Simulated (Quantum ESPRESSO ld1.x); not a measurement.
The run below uses ld1.x (Quantum ESPRESSO 7.5).

```
 &input
    zed=95.0,
    iswitch=1,
    rel=2,
    dft='PZ',
    config='[Rn] 5f6 6d1 7s1',
    rel_dist='energy',
    verbosity='high',
    lsmall=.true.,
    prefix='ld1',
    max_out_wfc=37,
    file_charge='ld1.rho',
 /
```

Command: `OMP_NUM_THREADS=1 ld1.x < ld1.in > ld1.out`

It prints (banner and zero overlaps left out):

```
     Program LD1 v.7.5 starts

     --------------------------- All-electron run ----------------------------

     dirac relativistic calculation

     atomic number is 95.00
     dft =PZ   lsd =0 sic =0 latt =0  beta=0.20 tr2=1.0E-14
     Exchange-correlation= PZ
                           (   1   1   0   0   0   0   0)
     mesh =2145 r(mesh) =  99.29777 a.u. xmin = -8.00 dx = 0.00800
     1 Ry =  13.60569312 eV, c = 137.03599908

     n l j   nl                  e(Ry)          e(Ha)          e(eV)
     Spin orbit split results
     1 0 0.5 1S 1( 2.00)   -9206.053898147   -4603.026949073-125254.7442119
     2 0 0.5 2S 1( 2.00)   -1741.054262756    -870.527131378 -23688.2500095
     2 1 0.5 2P 1( 2.00)   -1680.417824475    -840.208912238 -22863.2492382
     2 1 1.5 2P 1( 4.00)   -1350.090487822    -675.045243911 -18368.9168656
     3 0 0.5 3S 1( 2.00)    -444.446437242    -222.223218621  -6047.0018347
     3 1 0.5 3P 1( 2.00)    -416.927757215    -208.463878608  -5672.5911191
     3 1 1.5 3P 1( 4.00)    -340.173884082    -170.086942041  -4628.3014753
     4 0 0.5 4S 1( 2.00)    -115.767615421     -57.883807711  -1575.0986490
     4 1 0.5 4P 1( 2.00)    -103.274248984     -51.637124492  -1405.1177392
     4 1 1.5 4P 1( 4.00)     -82.917878665     -41.458939332  -1128.1552115
     3 2 1.5 3D 1( 4.00)    -297.211378726    -148.605689363  -4043.7668116
     3 2 2.5 3D 1( 6.00)    -281.929736173    -140.964868086  -3835.8494726
     5 0 0.5 5S 1( 2.00)     -26.589476510     -13.294738255   -361.7682577
     5 1 0.5 5P 1( 2.00)     -21.614142326     -10.807071163   -294.0753876
     5 1 1.5 5P 1( 4.00)     -16.572776300      -8.286388150   -225.4841085
     4 2 1.5 4D 1( 4.00)     -63.214925923     -31.607462962   -860.0828829
     4 2 2.5 4D 1( 6.00)     -59.514585986     -29.757292993   -809.7371933
     6 0 0.5 6S 1( 2.00)      -4.404007925      -2.202003963    -59.9195803
     5 2 1.5 5D 1( 4.00)      -9.320228995      -4.660114497   -126.8081755
     5 2 2.5 5D 1( 6.00)      -8.569515264      -4.284757632   -116.5941949
     4 3 2.5 4F 1( 6.00)     -33.554508418     -16.777254209   -456.5323444
     4 3 3.5 4F 1( 8.00)     -32.563379394     -16.281689697   -443.0473471
     6 1 0.5 6P 1( 2.00)      -2.942152425      -1.471076213    -40.0300230
     6 1 1.5 6P 1( 4.00)      -2.124573963      -1.062286981    -28.9063014
     5 3 2.5 5F 1( 6.00)      -0.921459565      -0.460729782    -12.5370961
     5 3 3.5 5F 1( 0.00)      -0.830605647      -0.415302823    -11.3009655
     6 2 1.5 6D 1( 1.00)      -0.616914140      -0.308457070     -8.3935445
     6 2 2.5 6D 1( 0.00)      -0.568231557      -0.284115778     -7.7311842
     7 0 0.5 7S 1( 1.00)      -0.730924634      -0.365462317     -9.9447363
     Averaged results
     1 0     1S 1( 2.00)   -9206.053898147   -4603.026949073-125254.7442119
     2 0     2S 1( 2.00)   -1741.054262756    -870.527131378 -23688.2500095
     2 1     2P 1( 6.00)   -1460.199600040    -730.099800020 -19867.0276565
     3 0     3S 1( 2.00)    -444.446437242    -222.223218621  -6047.0018347
     3 1     3P 1( 6.00)    -365.758508460    -182.879254230  -4976.3980232
     4 0     4S 1( 2.00)    -115.767615421     -57.883807711  -1575.0986490
     4 1     4P 1( 6.00)     -89.703335438     -44.851667719  -1220.4760541
     3 2     3D 1(10.00)    -288.042393194    -144.021196597  -3919.0164082
     5 0     5S 1( 2.00)     -26.589476510     -13.294738255   -361.7682577
     5 1     5P 1( 6.00)     -18.253231642      -9.126615821   -248.3478682
     4 2     4D 1(10.00)     -60.994721961     -30.497360981   -829.8754691
     6 0     6S 1( 2.00)      -4.404007925      -2.202003963    -59.9195803
     5 2     5D 1(10.00)      -8.869800756      -4.434900378   -120.6797872
     4 3     4F 1(14.00)     -32.988148976     -16.494074488   -448.8266317
     6 1     6P 1( 6.00)      -2.397100117      -1.198550058    -32.6142086
     5 3     5F 1( 6.00)      -0.869543040      -0.434771520    -11.8307358
     6 2     6D 1( 1.00)      -0.587704590      -0.293852295     -7.9961283
     7 0     7S 1( 1.00)      -0.730924634      -0.365462317     -9.9447363

     final scf error:  8.1E-15 reached in  28 iterations

     Etot =  -61011.257540 Ry,  -30505.628770 Ha, -830100.447134 eV

     Ekin =   76293.910236 Ry,   38146.955118 Ha, 1038031.529828 eV
     Encl = -158911.840861 Ry,  -79455.920430 Ha,-2162105.740362 eV
     Eh   =   22592.621155 Ry,   11296.310578 Ha,  307388.270284 eV
     Exc  =    -985.948071 Ry,    -492.974035 Ha,  -13414.506884 eV
```

Run on one thread of a shared host, so times are rough (Intel(R) Xeon(R) Processor @ 2.60GHz): 0.88 s of CPU time, 0.91 s wall, 28 iterations on 2145 mesh points.
